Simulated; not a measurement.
Species: neutral radium. Configuration: [Rn] 7s2. All-electron calculation, scalar-relativistic Kohn-Sham, BLYP, spin-polarised, spherical densities, finite nucleus; Fermi nuclear charge, rms radius 5.7211 fm. Program: a radial shooting solver on a logarithmic mesh with Libxc functionals.

Normalised radial functions P(r) = r R(r), r in bohr:

```
   r/bohr * 5d, o 6s, + 6p (the largest magnitude, 1.12, reaches the edge; | marks zero, & curves that meet)
 0.001087                             &o
 0.001509                             & o
 0.002078                             & o
 0.002885                             & o
 0.003973                             &  o
 0.005515                             *+ o
 0.007595                             *+ o
  0.01054                             *+o
  0.01452                             |&+
  0.02016                            o|* +
  0.02776                          o  | *+
  0.03853                         o   |  +*
  0.05307                          o  |+     *
  0.07367                           + |o        *
   0.1014                         +   |    o    *
   0.1408                         +   |   o*
   0.1939                       *  o  |+
   0.2692              *      o       |     +
   0.3708                  *        o |  +
   0.5147                       +     |      *  o
   0.7088                   +         |        o              *
   0.9839                     o       +                          *
    1.355        o                    |             +  *
    1.881          o                  |      *           +
     2.59                    o        | *           +
    3.596                           o *     +
    4.952                             & +
    6.874                             &
    9.467                             &
    13.14                             &
```

5d: eigenvalue -68.885 eV, 2 radial nodes at r = 0.166, 0.461 bohr, <r> = 0.996 bohr, 90 % of the charge inside 1.46 bohr. 6s: eigenvalue -34.694 eV, 5 radial nodes at r = 0.0166, 0.0678, 0.174, 0.387, 0.857 bohr, <r> = 1.67 bohr, 90 % of the charge inside 2.39 bohr. 6p: eigenvalue -16.336 eV, 4 radial nodes at r = 0.0631, 0.180, 0.419, 0.978 bohr, <r> = 2.10 bohr, 90 % of the charge inside 3.06 bohr.

Timing: the calculation behind this needed 0.33 s (wall time) on one thread (processor not recorded).
